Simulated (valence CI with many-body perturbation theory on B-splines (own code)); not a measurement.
**Questions on Lv67+**

Method: relativistic CI+MBPT: three valence electrons over a frozen Dirac-Fock core [Kr] 4d10, a basis of 8 s, 8 p, 9 d, 9 f, 6 g, 3 h, 2 i functions for each j, with the one-electron correlation potential Σ1 (screened to all orders), the two-electron term Σ2, the three-electron term Σ3, Breit, model QED; selected single and double excitations, second order for the rest, scaled by the run's own slope (own B-spline code, finite nucleus).

The last digits are not significant, and no measured levels were compared; by estimate large intervals hold to a few tenths of a per cent, small ones and those within an open d or f shell to about a per cent. Core correlation moves these levels by up to 13000 cm⁻¹, and in measured spectra 5 to 20 % of such shifts remained as error; rates that hang on mixing are uncertain with them. Only levels of the ground parity were solved; by the run's estimate the other parity begins above the list, which can be wrong where configurations are misplaced. The start configuration was taken from a lighter ion of the sequence.

Levels are named by their leading jj configuration (3d3/2^4 stands for four electrons in 3d with j = 3/2), which in mixed levels can hold well under half, so a name can repeat and another be missing.

Rates and lifetimes use the calculated energies. Strong lines usually hold to 10 to 20 %, long lifetimes can be off by a factor of two.

(1) What is the ground level?

(2) Name the longest-lived excited levels whose lifetime is computed, and their main decay.

(3) What is the ionisation energy?

(4) How well does LS coupling describe the low levels?

## Answers

(1) (4f5/2^3) J=9/2, composition 53 % 4f3 4I° + 37 % 4f3 2H° + 8 % 4f3 2G°, g = 0.823.

(2) (4f5/2^3) J=5/2 at 145880 cm⁻¹ lives 27.3 ms, mostly by M1 to (4f5/2^3) J=3/2; (4f5/2^2 4f7/2) J=15/2 at 531120 cm⁻¹ lives 3.07 ms, mostly by M1 to (4f5/2^2 4f7/2) J=13/2. The lifetime of (4f5/2^3) J=3/2 is too uncertain to give, and may be longer.

(3) 4657.7 eV.

(4) Among the lowest 20 levels the leading LS term, summed over configurations, holds 51 % on average. For single configurations the figures are 51 % in LS and 99 % in jj coupling. Terms mix most in the J = 3/2 level at 499040 cm⁻¹, where the leading one holds 34 %.

Time and hardware: the calculation behind this took 79 s of wall time on one thread of Intel Xeon at 2.3 GHz. The host was shared with other jobs.
